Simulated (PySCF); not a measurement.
How a change of structure moves an absorption spectrum

Method used: TDDFT B3LYP/def2-SVPD, vertical, gas phase, core orbitals frozen in the response (PySCF). Geometries: GFN2-xTB; one conformer of each isolated species. Triplets are in the Tamm–Dancoff approximation. 'Strongest' means the level of largest summed f among the lowest 8 singlets; it needn't be the same kind of state in each.

Parent: `COC(=O)c1cpco1`, with lowest singlet excitation energy 4.80 eV, LUMO energy -1.92 eV, S1–T1 gap 1.61 eV, energy of the strongest computed level 6.12 eV. Its spectrum: 258 nm (f 0.198); 250 nm (f 0.000); 232 nm (f 0.050); 230 nm (f 0.001); 203 nm (f 0.357).

Question: Give the shifts from the parent for: H replaced by F (`COC(=O)c1ocpc1F`); COOCH3 replaced by Cl (`Clc1cpco1`); COOCH3 replaced by SiH3 (`[SiH3]c1cpco1`); COOCH3 replaced by ethynyl (`C#Cc1cpco1`); COOCH3 replaced by COCH3 (`CC(=O)c1cpco1`); COOCH3 replaced by CF3 (`FC(F)(F)c1cpco1`); COOCH3 replaced by CH3 (`Cc1cpco1`).

Answer: 

| change | SMILES | Δ S1 (eV) | Δ LUMO (eV) | Δ S1−T1 (eV) | Δ strongest (eV) |
| --- | --- | --- | --- | --- | --- |
| H replaced by F | COC(=O)c1ocpc1F | +0.10 | -0.10 | +0.03 | -0.10 |
| COOCH3 replaced by Cl | Clc1cpco1 | +0.30 | +0.50 | +0.28 | +0.38 |
| COOCH3 replaced by SiH3 | [SiH3]c1cpco1 | +0.50 | +0.68 | +0.38 | +0.33 |
| COOCH3 replaced by ethynyl | C#Cc1cpco1 | +0.02 | +0.36 | +0.14 | -1.30 |
| COOCH3 replaced by COCH3 | CC(=O)c1cpco1 | -1.03 | -0.29 | -0.90 | -0.24 |
| COOCH3 replaced by CF3 | FC(F)(F)c1cpco1 | +0.62 | +0.14 | +0.48 | +0.48 |
| COOCH3 replaced by CH3 | Cc1cpco1 | +0.43 | +0.94 | +0.38 | +0.50 |

S1 falls most with COOCH3 replaced by COCH3 (-1.03 eV), and it rises most with COOCH3 replaced by CF3 (+0.62 eV). S1 is simply the lowest singlet of each species and needn't be the same kind of state throughout. Over these 7 changes the shifts of S1 and of the HOMO–LUMO gap correlate with r = 0.90.

Lowest levels of each derivative:
- `COC(=O)c1ocpc1F`: 4.90 eV (f 0.001); 5.02 eV (f 0.086); 5.14 eV (f 0.170)
- `Clc1cpco1`: 5.10 eV (f 0.067); 5.67 eV (f 0.033); 5.69 eV (f 0.001)
- `[SiH3]c1cpco1`: 5.30 eV (f 0.111); 5.53 eV (f 0.012); 5.70 eV (f 0.009)
- `C#Cc1cpco1`: 4.82 eV (f 0.239); 5.05 eV (f 0.033); 5.34 eV (f 0.001)
- `CC(=O)c1cpco1`: 3.77 eV (f 0.000); 4.59 eV (f 0.188); 5.21 eV (f 0.002)
- `FC(F)(F)c1cpco1`: 5.42 eV (f 0.098); 5.64 eV (f 0.008); 5.75 eV (f 0.008)
- `Cc1cpco1`: 5.23 eV (f 0.073); 5.76 eV (f 0.015); 5.84 eV (f 0.005)

Timing: 8 timed runs behind this (TDDFT B3LYP/def2-SVPD; inputs of 8 to 14 atoms) took 18 s to 1.7 min of wall time each (median 55 s), on one thread of various Arm Neoverse and Intel Xeon processors (where recorded). Some hosts were shared, so the times are rough.
